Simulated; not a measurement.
Results of a calculation; reference values are marked as such.
Cm IV, configuration [Rn] 5f6 6f1 (not the ground configuration).

Level of theory: Dirac Kohn-Sham, PBEsol, spin-unpolarised, spherical densities, point nucleus; open shells fill j = l - 1/2 first (a radial shooting solver on a logarithmic mesh with Libxc functionals).

Energy parts (eV):
part                       energy
total                  -853260.42
kinetic                1074523.51
electron-nucleus      -2226677.90
Hartree                 312767.16
exchange-correlation    -13873.18

Orbitals (lengths in bohr, moments of r in powers of bohr; <r^-3> diverges for s and p1/2; r(90%) holds 90 % of the orbital's charge):
1s1/2: occ. 2; eigenvalue (eV) -128635.5; r(90%) 0.0238; <r^4> 1.550e-07
2s1/2: occ. 2; eigenvalue (eV) -24448.44; r(90%) 0.0839; <r^4> 0.00002059
2p1/2: occ. 2; eigenvalue (eV) -23599.49; r(90%) 0.0724; <r^4> 0.00001164
2p3/2: occ. 4; eigenvalue (eV) -18857.36; <r^-3> 41280; r(90%) 0.0868; <r^4> 0.00002370
3s1/2: occ. 2; eigenvalue (eV) -6282.626; r(90%) 0.204; <r^4> 0.0007317
3p1/2: occ. 2; eigenvalue (eV) -5898.371; r(90%) 0.196; <r^4> 0.0006164
3p3/2: occ. 4; eigenvalue (eV) -4793.411; <r^-3> 10430; r(90%) 0.223; <r^4> 0.001033
3d3/2: occ. 4; eigenvalue (eV) -4198.518; <r^-3> 1865; r(90%) 0.199; <r^4> 0.0006464
3d5/2: occ. 6; eigenvalue (eV) -3980.135; <r^-3> 1398; r(90%) 0.206; <r^4> 0.0007473
4s1/2: occ. 2; eigenvalue (eV) -1667.465; r(90%) 0.428; <r^4> 0.01453
4p1/2: occ. 2; eigenvalue (eV) -1492.575; r(90%) 0.429; <r^4> 0.01466
4p3/2: occ. 4; eigenvalue (eV) -1198.176; <r^-3> 2818; r(90%) 0.482; <r^4> 0.02330
4d3/2: occ. 4; eigenvalue (eV) -923.9785; <r^-3> 477.4; r(90%) 0.487; <r^4> 0.02382
4d5/2: occ. 6; eigenvalue (eV) -870.7056; <r^-3> 347.7; r(90%) 0.502; <r^4> 0.02699
4f5/2: occ. 6; eigenvalue (eV) -509.5771; <r^-3> 88.19; r(90%) 0.501; <r^4> 0.02668
4f7/2: occ. 8; eigenvalue (eV) -495.1912; <r^-3> 82.06; r(90%) 0.509; <r^4> 0.02832
5s1/2: occ. 2; eigenvalue (eV) -405.9126; r(90%) 0.865; <r^4> 0.2474
5p1/2: occ. 2; eigenvalue (eV) -335.8512; r(90%) 0.902; <r^4> 0.2913
5p3/2: occ. 4; eigenvalue (eV) -262.2897; <r^-3> 701.3; r(90%) 1.02; <r^4> 0.4670
5d3/2: occ. 4; eigenvalue (eV) -160.2616; <r^-3> 100.5; r(90%) 1.14; <r^4> 0.7444
5d5/2: occ. 6; eigenvalue (eV) -149.2543; <r^-3> 72.07; r(90%) 1.18; <r^4> 0.8543
5f5/2: occ. 6; eigenvalue (eV) -39.6641; <r^-3> 9.743; r(90%) 1.79; <r^4> 4.575
5f7/2: occ. 0; eigenvalue (eV) -38.1495; <r^-3> 8.868; r(90%) 1.84; <r^4> 5.047
6s1/2: occ. 2; eigenvalue (eV) -87.6368; r(90%) 1.88; <r^4> 5.433
6p1/2: occ. 2; eigenvalue (eV) -66.3152; r(90%) 2.08; <r^4> 8.193
6p3/2: occ. 4; eigenvalue (eV) -53.2924; <r^-3> 120.2; r(90%) 2.38; <r^4> 14.01
6d3/2: occ. 0; eigenvalue (eV) -28.5271; <r^-3> 11.25; r(90%) 3.23; <r^4> 46.58
6d5/2: occ. 0; eigenvalue (eV) -27.3097; <r^-3> 7.977; r(90%) 3.35; <r^4> 53.95
6f5/2: occ. 1; eigenvalue (eV) -11.4799; <r^-3> 0.4775; r(90%) 6.49; <r^4> 747.3
6f7/2: occ. 0; eigenvalue (eV) -11.4050; <r^-3> 0.4573; r(90%) 6.54; <r^4> 771.9
7s1/2: occ. 0; eigenvalue (eV) -26.5033; r(90%) 4.21; <r^4> 136.0

The highest occupied level is 6f5/2 at -11.480 eV. The configuration is held as typed, so some empty levels lie below it. The density falls to 0.001 e/bohr^3 at r = 4.60 bohr.

The run behind this took 0.22 s (wall time) on one thread of Arm Neoverse V2. The host was shared, so the time is rough.
